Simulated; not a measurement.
Values are calculated unless marked as measured or tabulated.
These are the eigenvalues of the occupied orbitals of an atom or ion with whole-number occupations (Ry). Level of theory: Dirac Kohn-Sham, PBE, spin-unpolarised, spherical densities, finite nucleus; Fermi nuclear charge, rms radius of each element as measured or else 0.836 A^(1/3) + 0.57 fm (a radial shooting solver on a logarithmic mesh with Libxc functionals).

orbital  eigenvalue
1s1/2     -8957.078
2s1/2     -1686.496
2p1/2     -1629.409
2p3/2     -1316.245
3s1/2     -428.4945
3p1/2     -402.0548
3p3/2     -329.4936
3d3/2     -287.1962
3d5/2     -272.6464
4s1/2     -110.3491
4p1/2     -98.26552
4p3/2     -79.14306
4d3/2     -59.80040
4d5/2     -56.30606
4f5/2     -30.86026
4f7/2     -29.93268
5s1/2     -24.50597
5p1/2     -19.72403
5p3/2     -15.08542
5d3/2      -8.05095
5d5/2      -7.36113
6s1/2      -3.47059
6p1/2      -2.10035
6p3/2      -1.38744
5f5/2      -0.08153
6d3/2      -0.07750

Which element is it, and in what charge state? The configuration may be excited. Open shells, if any, fill j = l - 1/2 first.

Answer. Z = 94, plutonium, charge 0: Pu in [Rn] 5f6 6d2. The list shows which subshells hold electrons but not how many an open one holds; the 1s level, -4478.5 hartree, gives Z - s = 94.6 by -(Z - s)^2/2, which with screening and relativity narrows Z to a few neighbours, and the depths of the outer levels then fix element, charge and occupations together.

Cost: the calculation behind this took 0.31 s (wall time) on one thread (processor not recorded).
